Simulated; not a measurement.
Charge is removed step by step from the 6d (averaged over the sub-levels emptied) level of neutral protactinium, starting from [Rn] 5f2 6d1 7s2. Calculated with a radial shooting solver on a logarithmic mesh with Libxc functionals: Dirac Kohn-Sham, PBE, spin-unpolarised, spherical densities, finite nucleus; open shells are shared between the two j in proportion to 2j + 1; Fermi nuclear charge, rms radius 5.6995 fm.

[
 {"removed (e)": "0", "E - E(0) (eV)": "0.000", "eigenvalue (eV)": "-2.384", "E minus straight line (eV)": "0.000"},
 {"removed (e)": "0.25", "E - E(0) (eV)": "0.772", "eigenvalue (eV)": "-3.809", "E minus straight line (eV)": "-0.576"},
 {"removed (e)": "0.5", "E - E(0) (eV)": "1.913", "eigenvalue (eV)": "-5.332", "E minus straight line (eV)": "-0.782"},
 {"removed (e)": "0.75", "E - E(0) (eV)": "3.445", "eigenvalue (eV)": "-6.941", "E minus straight line (eV)": "-0.597"},
 {"removed (e)": "1", "E - E(0) (eV)": "5.390", "eigenvalue (eV)": "-8.627", "E minus straight line (eV)": "0.000"}
]

Removing the whole electron costs 5.390 eV by Delta-SCF, against 2.384 eV from minus the eigenvalue at the starting occupation. Slater's transition state (half an electron removed) gives 5.332 eV. Integrating minus the eigenvalue over the occupation (Janak's theorem) gives 5.390 eV. The mean slope of the eigenvalue, de/dn, is 6.24 eV per electron. Ionisation energy of Pa in the NIST Atomic Spectra Database: 5.9 eV (semi-empirical).

Beside tabulated values, note that spin-unpolarised runs miss the spin-polarisation part of the exchange energy of open shells.

Run times: 5 timed runs behind this took 0.28 to 0.3 s of wall time each (median 0.29 s), on one thread (processor not recorded).
